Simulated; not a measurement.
A rate constant, worked out

An elementary step of BHOF₂, closed shell (BHOF₂ ([OH][B]([F])[F]) → BOF + HF; B–F, O–H broken or loosened, F–H formed or tightened). The start structure is the reactant molecule, and the electronic barrier above it is 2.888 eV by CCSD(T) at an estimated basis limit (MP2 extrapolated from triple and quadruple zeta, plus CCSD(T) − MP2 in triple zeta). Computed with an electronic-structure code (basis: def2-TZVPP and def2-QZVPP); correlated methods freeze the cores. Extrapolation: Hartree–Fock as exp(−7.88 √X), correlation as X^−2.97. Harmonic wavenumbers at PBE0-D4/def2-TZVP, in cm⁻¹:

Start: 443, 478, 542, 687, 893, 1005, 1451, 1509, 3902.

Saddle: 805i, 310, 525, 567, 855, 959, 1044, 1928, 2334.

**Question.** Work out the transition-state-theory rate constant at 400 K from these numbers alone (harmonic vibrations; rotation, path degeneracy and anharmonicity left out), and the Wigner tunnelling factor. Use 1 cm⁻¹ = 1.2398 × 10⁻⁴ eV and k_B = 8.617 × 10⁻⁵ eV/K.

**Answer.** Zero-point energies, half the sums: start 10910/2 cm⁻¹ = 0.6763 eV; saddle, real modes only, 8522/2 cm⁻¹ = 0.5283 eV.
Barrier with zero-point energy: 2.888 + 0.5283 − 0.6763 = 2.7400 eV.
k_BT = 0.03447 eV, so the barrier is 79.49 k_BT.
Vibrational partition functions from the zero-point level, ln q = −Σ ln(1 − exp(−hν/k_BT)): start 0.745, saddle 0.805.
k = (k_BT/h) exp(ln q‡ − ln q) exp(−E0/k_BT), with log₁₀(k_BT/h in s⁻¹) = 12.92: log₁₀ k = 12.92 + (0.060 − 79.49)/2.3026 = -21.58, so k ≈ 3 × 10^(-22) s⁻¹.
Wigner factor: 1 + (hν‡/k_BT)²/24 = 1 + (2.90)²/24 = 1.35. A change of 1 kcal/mol (0.043 eV) in the barrier would change k by a factor of 3.5 at this temperature.

No T1 diagnostic of these runs exceeds 0.016.

Labels in which every atom is bracketed show which atoms are joined, not bond orders.

For scale, one of the runs: CCSD(T)/def2-TZVPP, 138 basis functions, launched by `dft run in.yaml --threads 2 --pin off --events-out ev --progress --plain --max-ram 4352MiB`. The run took 23 s on 2 CPU threads of an Intel Xeon Platinum 8259CL (shared host), with 0.87 GiB of host memory at its peak.
